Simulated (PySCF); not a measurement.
# Calculated NMR parameters of NCc1ccccc1

| Item | Value |
| --- | --- |
| Formula | C7H9N |
| SMILES | NCc1ccccc1 |
| Point group of the computed structure | Cs |
| Degrees of unsaturation | 4 |
| Carbon signals | 5 |
| Proton signals | 5 |

Bonds (- single, = double, # triple, : aromatic): N1-C2, C2-C3, C3:C4, C4:C5, C5:C6, C6:C7, C7:C8, C8:C3. N1 carries H9, H10; C2 carries H11, H12; C4 carries H13; C5 carries H14; C6 carries H15; C7 carries H16; C8 carries H17.

PySCF calculation with shieldings: GIAO PBE0/pcSseg-1 and structure optimised with GFN2-xTB; averaged over atoms made equivalent by symmetry, fast rotation or ring inversion, one computed conformer, no solvent model, relativity neglected.

Scale: TMS for 1H (31.72 ppm) and 13C (186.93 ppm); NH3 for 15N (267.73 ppm) (reference shieldings calculated alike).

| carbon | δC, type | δH (multiplicity) | HMBC from (2–3 bonds) | span of the C tensor (ppm) |
| --- | --- | --- | --- | --- |
| C2 | 54.6, CH2 | 3.82 (s) | H13/H17 | 33 |
| C3 | 153.5, C | – | H14/H16, H13/H17, H11/H12 | 236 |
| C4/C8 | 132.4, CH | 7.48 (d) | H14/H16, H15, H13/H17, H11/H12 | 217 |
| C5/C7 | 135.0, CH | 7.65 (m) | H14/H16, H15, H13/H17 | 236 |
| C6 | 131.8, CH | 7.53 (m) | H14/H16, H13/H17 | 234 |

Other nuclei:
```
 atoms  nucleus                    environment  δ (ppm)  σ (ppm)
H9/H10       1H  hydrogen on an amine nitrogen     0.69    31.03
    N1      15N                 amine nitrogen     62.7    205.0
```

Carbon types of the structure: 1 × C, 5 × CH, 1 × CH2, leaving 2 H on heteroatoms. δC 153.5: substituted aromatic carbon. δC 135.0, 132.4, 131.8: aromatic CH; the aromatic region. δH 7.65, 7.53, 7.48: hydrogen on an aromatic CH; the ring current deshields protons in the ring plane. δH 3.82: hydrogen on an sp3 CH2 bonded to N, on an aromatic ring; its carbon carries N, an electronegative neighbour. δH 0.69: hydrogen on an amine nitrogen; labile proton, position sensitive to the medium.

OH and NH positions are those of a molecule without intermolecular hydrogen bonds; in solution they move with solvent, concentration and temperature, and exchange usually removes their couplings. Shifts are as computed. Against solution values, carbons near 30 ppm lie about +3 ppm off and those near 130 ppm about +5 ppm. Of 1211 compounds with measured shifts, 218 miss one by over three times the rms of a fit or turn the order of signals round; such compounds aren't used in these exercises. Experimental scales use liquid or dissolved standards, which lie at an offset from isolated NH3 (liquid NH3: subtract about 20 ppm). Multiplicities follow the n + 1 count of equivalent neighbours, as no J values were calculated; m marks all less simple cases, F and P coupling included.

Cost: the PBE0/pcSseg-1 NMR shielding run behind this (17 atoms in its input) needed 35 s (wall time) on one thread (processor not recorded).
